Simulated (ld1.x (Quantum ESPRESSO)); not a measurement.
**Pseudopotential generation for Al (Z = 13): RRKJ, PBE, non-relativistic.**

Input for ld1.x (Quantum ESPRESSO) 7.5:

```
&input
   title='Al', zed=13., rel=0, dft='PBE', iswitch=3,
   config='[Ne] 3s2 3p1',
   nld=2, rlderiv=0.90, eminld=-10.0, emaxld=5.0, deld=0.04
 /
 &inputp
   pseudotype=2, tm=.false., lloc=-1, rcloc=0.70,
   nlcc=.true.,
   file_pseudopw='Al.UPF', file_wfcaegen='ae.wfc', file_wfcncgen='nc.wfc', file_beta='beta', file_chi='chi'
 /
2
2S  1  0   2.00   0.00  0.80  0.80  0.0
2P  2  1   6.00   0.00  0.65  0.65  0.0
 &test
   configts(1)='2s2 2p6 3s2 3p1'
 /
```

Command:

```bash
ld1.x < Al.in > Al.out
```

Output (shortened: banner, matrices, multipoles, cross overlaps and the repeated all-electron block are left out):

```
Program LD1 v.7.5
     --------------------------- All-electron run ----------------------------

     Al

     atomic number is 13.00
     dft =PBE   lsd =0 sic =0 latt =0  beta=0.20 tr2=1.0E-14
     Exchange-correlation= PBE
                           (   1   4   3   4   0   0   0)
     mesh =1135 r(mesh) = 100.48924 a.u. xmin = -7.00 dx = 0.01250
     1 Ry =  13.60569312 eV

     n l     nl                  e(Ry)          e(Ha)          e(eV)
     1 0     1S 1( 2.00)      -110.8126       -55.4063     -1507.6819
     2 0     2S 1( 2.00)        -7.9170        -3.9585      -107.7168
     2 1     2P 1( 6.00)        -5.1216        -2.5608       -69.6831
     3 0     3S 1( 2.00)        -0.5682        -0.2841        -7.7303
     3 1     3P 1( 1.00)        -0.1999        -0.1000        -2.7199

     final scf error:  6.6E-15 reached in  29 iterations

     Etot =    -484.451227 Ry,    -242.225613 Ha,   -6591.294722 eV

     Ekin =     483.661172 Ry,     241.830586 Ha,    6580.545476 eV
     Encl =   -1156.929348 Ry,    -578.464674 Ha,  -15740.825669 eV
     Eh   =     225.596657 Ry,     112.798329 Ha,    3069.398889 eV
     Exc  =     -36.779708 Ry,     -18.389854 Ha,    -500.413418 eV

     normalization and overlap integrals

     s(1S/1S) =  1.000000  <r> =   0.1205  <r2> =    0.0196  r(max) =   0.0789
     s(2S/2S) =  1.000000  <r> =   0.6279  <r2> =    0.4727  r(max) =   0.4954
     s(2P/2P) =  1.000000  <r> =   0.6039  <r2> =    0.4637  r(max) =   0.4317
     s(3S/3S) =  1.000000  <r> =   2.5480  <r2> =    7.5833  r(max) =   2.0856
     s(3P/3P) =  1.000000  <r> =   3.4456  <r2> =   14.3327  r(max) =   2.6447

     ------------------------ End of All-electron run ------------------------

     --------------------- Generating NC pseudopotential ---------------------

      Generating local potential from pseudized AE potential:
      Matching radius rcloc =   0.7000

      Local pseudo, rcloc= 0.694 Estimated cut-off energy=    49.56 Ry

      Computing core charge for nlcc:

       r > 0.17 : true rho core
       r < 0.17 : rho core = a sin(br)/r    a=  57.33  b=  14.31

      Integrated core pseudo-charge :   4.11

      Wfc   2S  rcut= 0.807  Estimated cut-off energy=      197.79 Ry
      This function has    0 nodes for 0 < r <    0.807

      Wfc   2P  rcut= 0.644  Estimated cut-off energy=      425.44 Ry
      This function has    0 nodes for 0 < r <    0.644

     ------------------- End of pseudopotential generation -------------------

     Computing logarithmic derivative in   0.89702
     Computing logarithmic derivative in   0.89702
     Computing the partial wave expansion
     R is outside the sphere for l=    0 j= 0.00
     R is outside the sphere for l=    1 j= 0.00

     ---------------------- Testing the pseudopotential ----------------------

     Al

     atomic number is 13.00   valence charge is 11.00
     dft =PBE   lsd =0 sic =0 latt =0  beta=0.20 tr2=1.0E-14
     mesh =1135 r(mesh) = 100.48924 xmin = -7.00 dx = 0.01250

     n l     nl             e AE (Ry)        e PS (Ry)    De AE-PS (Ry)
     1 0     2S   1( 2.00)       -7.91704       -7.91704       -0.00000
     2 1     2P   1( 6.00)       -5.12161       -5.12161       -0.00000
     2 0     3S   1( 2.00)       -0.56816       -0.57033        0.00216
     3 1     3P   1( 1.00)       -0.19991       -0.19906       -0.00085

     eps = 5.0E-15  iter = 11

     Etot =    -484.451227 Ry,    -242.225613 Ha,   -6591.294722 eV
     Etotps =  -168.996527 Ry,     -84.498264 Ha,   -2299.314886 eV

     Ekin =     122.553972 Ry,      61.276986 Ha,    1667.431740 eV
     Encl =    -351.967635 Ry,    -175.983817 Ha,   -4788.763630 eV
     Ehrt =     119.822717 Ry,      59.911358 Ha,    1630.271110 eV
     Ecxc =     -27.816712 Ry,     -13.908356 Ha,    -378.465651 eV
     (Ecc =      -6.550462 Ry,      -3.275231 Ha,     -89.123581 eV)
     Epseu=     -31.588869 Ry,     -15.794434 Ha,    -429.788455 eV

     ---------------------- End of pseudopotential test ----------------------
```

ld1.x takes every shell without a wave as core, so the model core holds the 3p, 3s electrons as well and exchange and correlation see them twice. This cancels in the reference configuration, but the file is broken for other ones, and its errors say nothing about a proper core correction.

Generation and configuration tests took about 1.3 s on one core of a shared server CPU.

Transferability test of the new file with ld1.x, input:

```
&input
   title='Al', zed=13., rel=0, dft='PBE', iswitch=2,
   config='[Ne] 3s2 3p1'
 /
 &test
   file_pseudo='Al.UPF', nconf=8,
   configts(1)='2s2 2p6 3s2 3p1',
   configts(2)='2s2 2p6 3s2 3p0',
   configts(3)='2s2 2p6 3s1 3p0',
   configts(4)='2s2 2p6 3s0 3p0',
   configts(5)='2s2 2p6 3s2 3p0.5',
   configts(6)='2s2 2p6 3s0 3p3',
   configts(7)='2s2 2p5 3s2 3p1',
   configts(8)='2s2 2p6 3s2 3p1.3'
 /
```

```bash
ld1.x < Al.test.in > Al.test.out
```

Pseudopotential blocks of its output, shortened (energy terms left out):

```
     ---------------------- Testing the pseudopotential ----------------------

     n l     nl             e AE (Ry)        e PS (Ry)    De AE-PS (Ry)
     1 0     2S   1( 2.00)       -7.91704       -7.91704        0.00000
     2 1     2P   1( 6.00)       -5.12161       -5.12161        0.00000
     2 0     3S   1( 2.00)       -0.56816       -0.57033        0.00216
     3 1     3P   1( 1.00)       -0.19991       -0.19906       -0.00085

     eps = 6.8E-15  iter = 22

     Etot =    -484.451227 Ry,    -242.225613 Ha,   -6591.294722 eV
     Etotps =  -168.996529 Ry,     -84.498265 Ha,   -2299.314917 eV

     ---------------------- End of pseudopotential test ----------------------

          ---------------------- Testing the pseudopotential ----------------------

     n l     nl             e AE (Ry)        e PS (Ry)    De AE-PS (Ry)
     1 0     2S   1( 2.00)       -8.52995       -8.53977        0.00981  !
     2 1     2P   1( 6.00)       -5.73539       -5.74475        0.00936  !
     2 0     3S   1( 2.00)       -1.08665       -1.11072        0.02407  !
     3 1     3P   1( 0.00)       -0.66626       -0.69110        0.02484  !

     eps = 6.7E-15  iter = 20

     Etot =    -484.027052 Ry,    -242.013526 Ha,   -6585.523529 eV
     Etotps =  -168.561727 Ry,     -84.280864 Ha,   -2293.399136 eV
     dEtot_ae =       0.424175 Ry
     dEtot_ps =       0.434802 Ry,   Delta E=      -0.010627 Ry

     ---------------------- End of pseudopotential test ----------------------

          ---------------------- Testing the pseudopotential ----------------------

     n l     nl             e AE (Ry)        e PS (Ry)    De AE-PS (Ry)
     1 0     2S   1( 2.00)       -9.42976       -9.44400        0.01424  !
     2 1     2P   1( 6.00)       -6.63562       -6.64940        0.01378  !
     2 0     3S   1( 1.00)       -1.74228       -1.80552        0.06324  !
     3 1     3P   1( 0.00)       -1.26472       -1.33108        0.06636  !

     eps = 1.0E-15  iter = 16

     Etot =    -482.616477 Ry,    -241.308238 Ha,   -6566.331682 eV
     Etotps =  -167.109376 Ry,     -83.554688 Ha,   -2273.638889 eV
     dEtot_ae =       1.834750 Ry
     dEtot_ps =       1.887153 Ry,   Delta E=      -0.052404 Ry

     ---------------------- End of pseudopotential test ----------------------

          ---------------------- Testing the pseudopotential ----------------------

     n l     nl             e AE (Ry)        e PS (Ry)    De AE-PS (Ry)
     1 0     2S   1( 2.00)      -10.44770      -10.46205        0.01435  !
     2 1     2P   1( 6.00)       -7.65375       -7.66819        0.01444  !
     2 0     3S   1( 0.00)       -2.39849       -2.55917        0.16068  !
     3 1     3P   1( 0.00)       -1.85295       -2.03869        0.18574  !

     eps = 1.5E-15  iter = 12

     Etot =    -480.529804 Ry,    -240.264902 Ha,   -6537.941048 eV
     Etotps =  -164.931051 Ry,     -82.465526 Ha,   -2244.001267 eV
     dEtot_ae =       3.921423 Ry
     dEtot_ps =       4.065478 Ry,   Delta E=      -0.144056 Ry

     ---------------------- End of pseudopotential test ----------------------

          ---------------------- Testing the pseudopotential ----------------------

     n l     nl             e AE (Ry)        e PS (Ry)    De AE-PS (Ry)
     1 0     2S   1( 2.00)       -8.19927       -8.20459        0.00533  !
     2 1     2P   1( 6.00)       -5.40418       -5.40933        0.00515  !
     2 0     3S   1( 2.00)       -0.81366       -0.82498        0.01132  !
     3 1     3P   1( 0.50)       -0.41975       -0.42969        0.00995  !

     eps = 3.0E-15  iter = 19

     Etot =    -484.297604 Ry,    -242.148802 Ha,   -6589.204577 eV
     Etotps =  -168.840783 Ry,     -84.420392 Ha,   -2297.195883 eV
     dEtot_ae =       0.153623 Ry
     dEtot_ps =       0.155746 Ry,   Delta E=      -0.002123 Ry

     ---------------------- End of pseudopotential test ----------------------

          ---------------------- Testing the pseudopotential ----------------------

     n l     nl             e AE (Ry)        e PS (Ry)    De AE-PS (Ry)
     1 0     2S   1( 2.00)       -8.17127       -8.16230       -0.00898  !
     2 1     2P   1( 6.00)       -5.37417       -5.36632       -0.00785  !
     2 0     3S   1( 0.00)       -0.67934       -0.68213        0.00279
     3 1     3P   1( 3.00)       -0.28601       -0.28024       -0.00578  !

     eps = 2.5E-15  iter = 19

     Etot =    -483.688095 Ry,    -241.844047 Ha,   -6580.911787 eV
     Etotps =  -168.221552 Ry,     -84.110776 Ha,   -2288.770818 eV
     dEtot_ae =       0.763132 Ry
     dEtot_ps =       0.774977 Ry,   Delta E=      -0.011845 Ry

     ---------------------- End of pseudopotential test ----------------------

          ---------------------- Testing the pseudopotential ----------------------

     n l     nl             e AE (Ry)        e PS (Ry)    De AE-PS (Ry)
     1 0     2S   1( 2.00)       -9.85131       -9.87264        0.02133  !
     2 1     2P   1( 5.00)       -7.11346       -7.12124        0.00778  !
     2 0     3S   1( 2.00)       -1.33669       -1.34375        0.00706  !
     3 1     3P   1( 1.00)       -0.84860       -0.85149        0.00290

     eps = 4.1E-15  iter = 19

     Etot =    -478.361275 Ry,    -239.180638 Ha,   -6508.436715 eV
     Etotps =  -162.900617 Ry,     -81.450308 Ha,   -2216.375804 eV
     dEtot_ae =       6.089951 Ry
     dEtot_ps =       6.095912 Ry,   Delta E=      -0.005961 Ry

     ---------------------- End of pseudopotential test ----------------------

          ---------------------- Testing the pseudopotential ----------------------

     n l     nl             e AE (Ry)        e PS (Ry)    De AE-PS (Ry)
     1 0     2S   1( 2.00)       -7.77559       -7.77260       -0.00299
     2 1     2P   1( 6.00)       -4.98005       -4.97712       -0.00293
     2 0     3S   1( 2.00)       -0.43907       -0.43748       -0.00159
     3 1     3P   1( 1.30)       -0.08526       -0.07983       -0.00543  !

     eps = 2.5E-15  iter = 25

     Etot =    -484.493613 Ry,    -242.246807 Ha,   -6591.871424 eV
     Etotps =  -169.037932 Ry,     -84.518966 Ha,   -2299.878226 eV
     dEtot_ae =      -0.042387 Ry
     dEtot_ps =      -0.041402 Ry,   Delta E=      -0.000984 Ry

     ---------------------- End of pseudopotential test ----------------------
```
